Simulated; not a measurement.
Question: Ac, 89 electrons, occupied as [Rn] 6d1 7s2. Method: Dirac Kohn-Sham, PBEsol, spin-unpolarised, spherical densities, finite nucleus; open shells fill j = l - 1/2 first; Fermi nuclear charge, rms radius 5.6697 fm; computed with a radial shooting solver on a logarithmic mesh with Libxc functionals.

Spin-orbit splittings of the eigenvalues, e(l+1/2) - e(l-1/2), with zeta = 2 splitting/(2l+1) and mean radii in bohr:

shell  occ.  splitting (eV)  zeta (eV)  <r> j=l-1/2  <r> j=l+1/2
2p        6            3248       2165      0.04833      0.05815
3p        6           741.5      494.3       0.1455       0.1633
3d       10           153.1      61.22       0.1411       0.1463
4p        6           190.0      126.7       0.3366       0.3725
4d       10           35.24      14.10       0.3711       0.3820
4f       14           8.877      2.536       0.3761       0.3817
5p        6           42.73      28.48       0.7478       0.8282
5d       10           6.182      2.473       0.9451       0.9748
6p        6           6.721      4.481        1.809        2.051
6d        1               ?          ?        3.455        3.663
7p        0          0.5073     0.3382        5.663        6.531

Estimate the 6d splitting.

Answer: 0.3745 eV (zeta = 0.1498 eV).

Cost: the calculation behind this needed 0.22 s (wall time) on one thread (processor not recorded).
